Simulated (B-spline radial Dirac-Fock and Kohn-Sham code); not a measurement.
X-ray scattering factor of Lu

System: the free lutetium atom in the configuration [Xe] 4f14 6s2 6p1 (not the ground configuration).

Level of theory: Dirac-Fock densities; a radial atomic solver. f₀ is the Fourier transform of the spherical electron density, S the Waller-Hartree incoherent function, and s = sin θ/λ. The electron scattering factor follows from the Mott-Bethe formula f_e = 0.023934 Å⁻¹·(Z − f₀)/s².

```tsv
s (Å⁻¹)	f₀	S	f_e (Å)
0	71.000	0.000	–
0.05	69.525	1.895	14.120
0.1	66.468	4.879	10.848
0.15	63.244	7.517	8.250
0.2	60.015	10.039	6.573
0.25	56.700	12.455	5.476
0.3	53.350	14.722	4.694
0.35	50.074	16.866	4.088
0.4	46.966	18.902	3.595
0.45	44.076	20.819	3.182
0.5	41.415	22.603	2.832
0.6	36.724	25.801	2.279
0.7	32.737	28.639	1.869
0.8	29.322	31.235	1.559
0.9	26.407	33.634	1.318
1	23.948	35.859	1.126
1.1	21.903	37.939	0.971
1.2	20.221	39.895	0.844
1.4	17.710	43.475	0.651
1.6	15.939	46.591	0.515
1.8	14.533	49.215	0.417
2	13.274	51.387	0.345
2.5	10.368	55.391	0.232
3	8.006	58.202	0.168
3.5	6.420	60.349	0.126
4	5.465	62.052	0.098
5	4.432	64.551	0.064
6	3.660	66.251	0.045
```

f₀ starts at the number of electrons, 71, and has fallen to half at s ≈ 0.63 Å⁻¹. The sum of ⟨r²⟩ over the electrons is 90.02 bohr². It fixes the forward electron scattering factor, f_e(0) = (a₀/3)Σ⟨r²⟩ = 15.879 Å.

Values without a named source are computed, but for edge energies of neutral atoms, which are taken from tables.
